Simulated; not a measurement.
Results of a calculation; reference values are marked as such.
The germanium ion Ge3+, 29 electrons, occupied as [Ar] 3d10 4s1 (the NIST ground configuration). Code: a radial shooting solver on a logarithmic mesh with Libxc functionals. Model: Dirac Kohn-Sham, Wu-Cohen GGA, spin-unpolarised, spherical densities, finite nucleus; Fermi nuclear charge, rms radius 4.0742 fm.

Unscreened Slater integrals over Kohn-Sham orbitals (hartree). Large and small components are both included. Empty in this configuration: 4p1/2.

| integral | value |
|---|---|
| F0(4s1/2,4s1/2) | 0.48902 |
| F0(4s1/2,3d5/2) | 0.61641 |
| G2(4s1/2,3d5/2) | 0.065201 |
| F0(4s1/2,3d3/2) | 0.61690 |
| G2(4s1/2,3d3/2) | 0.064376 |
| F0(4s1/2,3p3/2) | 0.62406 |
| G1(4s1/2,3p3/2) | 0.043270 |
| F0(4s1/2,4p1/2) | 0.45237 |
| G1(4s1/2,4p1/2) | 0.30408 |
| F0(3d5/2,3d5/2) | 1.2719 |
| F2(3d5/2,3d5/2) | 0.59400 |
| F4(3d5/2,3d5/2) | 0.37061 |
| F0(3d5/2,3d3/2) | 1.2761 |
| F2(3d5/2,3d3/2) | 0.59588 |
| G2(3d5/2,3d3/2) | 0.59500 |
| G4(3d5/2,3d3/2) | 0.37125 |
| F0(3d5/2,3p3/2) | 1.3235 |
| F2(3d5/2,3p3/2) | 0.62776 |
| G1(3d5/2,3p3/2) | 0.76911 |
| G3(3d5/2,3p3/2) | 0.47033 |
| F0(3d5/2,4p1/2) | 0.54412 |
| G3(3d5/2,4p1/2) | 0.042298 |
| F0(3d3/2,3d3/2) | 1.2803 |
| F2(3d3/2,3d3/2) | 0.59781 |
| F0(3d3/2,3p3/2) | 1.3279 |
| F2(3d3/2,3p3/2) | 0.62960 |
| G1(3d3/2,3p3/2) | 0.77044 |
| G3(3d3/2,3p3/2) | 0.47126 |
| F0(3d3/2,4p1/2) | 0.54449 |
| G1(3d3/2,4p1/2) | 0.047553 |
| F0(3p3/2,3p3/2) | 1.3902 |
| F2(3p3/2,3p3/2) | 0.69424 |
| F0(3p3/2,4p1/2) | 0.54965 |
| G2(3p3/2,4p1/2) | 0.032088 |
| F0(4p1/2,4p1/2) | 0.42385 |

Run time: the run behind this needed 0.09 s of wall time on one thread (processor not recorded).
